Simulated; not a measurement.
Task: These are the eigenvalues of the occupied orbitals of an atom or ion with whole-number occupations (Ry). Calculated with a radial shooting solver on a logarithmic mesh with Libxc functionals: Dirac Kohn-Sham, relativistic LDA (MacDonald-Vosko exchange, VWN5 correlation), spin-unpolarised, spherical densities, finite nucleus; Fermi nuclear charge, rms radius of each element as measured or else 0.836 A^(1/3) + 0.57 fm.

1s1/2: -8215.803
2s1/2: -1531.420
2p1/2: -1478.304
2p3/2: -1216.024
3s1/2: -386.9987
3p1/2: -362.4608
3p3/2: -302.1320
3d3/2: -262.5006
3d5/2: -250.1031
4s1/2: -99.40779
4p1/2: -88.31046
4p3/2: -72.63988
4d3/2: -54.72197
4d5/2: -51.81237
4f5/2: -28.17100
4f7/2: -27.41731
5s1/2: -23.57550
5p1/2: -19.27969
5p3/2: -15.59737
5d3/2: -9.26311
5d5/2: -8.71389
6s1/2: -5.32331
6p1/2: -4.04537
6p3/2: -3.38519
5f5/2: -2.20997
7s1/2: -1.72548

Which element is it, and in what charge state? The configuration may be excited.

Result: Z = 91, protactinium, charge +3: Pa3+ in [Rn] 5f(5/2: 1, 7/2: 0) 7s1. The list shows which subshells hold electrons but not how many an open one holds; the 1s level, -4107.9 hartree, gives Z - s = 90.6 by -(Z - s)^2/2, which with screening and relativity narrows Z to a few neighbours, and the depths of the outer levels then fix element, charge and occupations together.

The calculation behind this needed 0.25 s of wall time on one thread (processor not recorded).
